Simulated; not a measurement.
Total energies of Cu(PH3)(SeMe) (CH6CuPSe) from the program at PBE-D4/def2-TZVP, gas phase (1 Eh = 27.2114 eV = 2625.5 kJ/mol). The reference geometry is relaxed at r2SCAN-D4/def2-SVP.

```json
{"state": "charge 0 singlet", "geometry": "reference", "energy (Eh)": "-4424.40684"}
{"state": "charge 1 doublet", "geometry": "reference", "energy (Eh)": "-4424.14308"}
{"state": "charge 0 triplet", "geometry": "relaxed at r2SCAN-D4/def2-SVP", "energy (Eh)": "-4424.33841"}
{"state": "free Cu atom (doublet)", "geometry": "–", "energy (Eh)": "-1640.24447"}
{"state": "free P atom (quartet)", "geometry": "–", "energy (Eh)": "-341.10299"}
{"state": "free H atom (doublet)", "geometry": "–", "energy (Eh)": "-0.49962"}
{"state": "free Se atom (triplet)", "geometry": "–", "energy (Eh)": "-2401.12489"}
{"state": "free C atom (triplet)", "geometry": "–", "energy (Eh)": "-37.79597"}
```

Task: Work out the vertical ionisation energy to the doublet.

Result: E(charge 1 doublet) − E(charge 0 singlet) = -4424.14308 − (-4424.40684) = 0.26376 Eh = 7.18 eV. For comparison, −ε of the highest occupied level is 4.29 eV at this level, 2.89 eV less.

Task: Which of the charge 0 states is lowest, and how far above it are the others?

Result: The singlet. triplet: -4424.33841 − (-4424.40684) = 0.06843 Eh = 179.7 kJ/mol. The triplet differs in its bonds from the reference.

Task: What is the binding energy per atom against free atoms?

Result: Atoms: 1 × (-1640.24447) + 1 × (-341.10299) + 6 × (-0.49962) + 1 × (-2401.12489) + 1 × (-37.79597) = -4423.26604 Eh. Binding: -4423.26604 − (-4424.40684) = 1.14080 Eh = 31.04 eV, or 3.10 eV for each of 10 atoms (no zero-point energy, no counterpoise term).

Time and hardware: 3 timed runs behind this (PBE-D4/def2-TZVP single point; inputs of 10 atoms) needed 2.1 to 4.9 s of wall time each, on 4 threads of Intel Xeon Platinum 8259CL. Launch command: `dft run in.yaml --threads 4 --pin off --events-out ev --progress --plain --max-ram 3916MiB`. The hosts were shared with other jobs. The program was a development build.
